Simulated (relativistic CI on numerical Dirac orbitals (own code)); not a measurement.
# Sensitivity of the levels of Mt⁴⁸⁺ to α and to the nuclear radius

Computed by Dirac-Coulomb-Breit CI, KLI orbitals optimised for each configuration, derivatives by finite differences, unscaled Slater integrals, QED left out (own radial code, finite nucleus).

Configuration list (outside the closed core [Kr] 4d10): 4f14 5s, 4f14 5p, 4f14 5d, 4f13 5s2, 4f14 5f, 4f12 5s 5p2, 4f13 5s 5p, 4f13 5p2. Levels of other configurations are missing.

With x = (α/α₀)² − 1 an excitation energy changes as ω = ω₀ + qx; K = 2q/ω₀ is the relative enhancement. Terms are leading LS components, so labels can repeat. The field-shift factor is F = δν/δ⟨r²⟩ for the transition from the lowest level.

Lowest level 4f14 5s 2S_1/2.

```csv
Level,ω₀ (cm⁻¹),q (cm⁻¹),F (GHz/fm²)
4f14 5p 2P°_1/2,876263,241400,-20100
4f14 5p 2P°_3/2,2749764,3.384e+06,-25100
4f13 5s2 2F°_7/2,2917285,-4.371e+06,25800
4f13 5s2 2F°_5/2,3176058,-4.135e+06,25900
4f13 5s 5p 4D_7/2,3698520,-4.155e+06,5810
4f13 5s 5p 2G_9/2,3761287,-4.138e+06,5750
4f13 5s 5p 2G_7/2,3762933,-4.13e+06,5710
4f13 5s 5p 2D_5/2,3767189,-4.133e+06,5710
4f13 5s 5p 4G_5/2,3959467,-3.918e+06,5890
4f13 5s 5p 2G_7/2,4022095,-3.901e+06,5800
4f13 5s 5p 4F_3/2,4025543,-1.242e+06,626
4f13 5s 5p 2D_5/2,4026711,-3.889e+06,5790
4f14 5d 2D_3/2,4057763,828900,-19800
```

At this charge energies of transitions that change n are usually good to better than 1 %, and those within a shell (Δn = 0) to a few per cent.

Problem. Which transition from the lowest level has the largest |K|?

Solution. 4f13 5s2 2F°_7/2 at 2917285 cm⁻¹, K = -3.
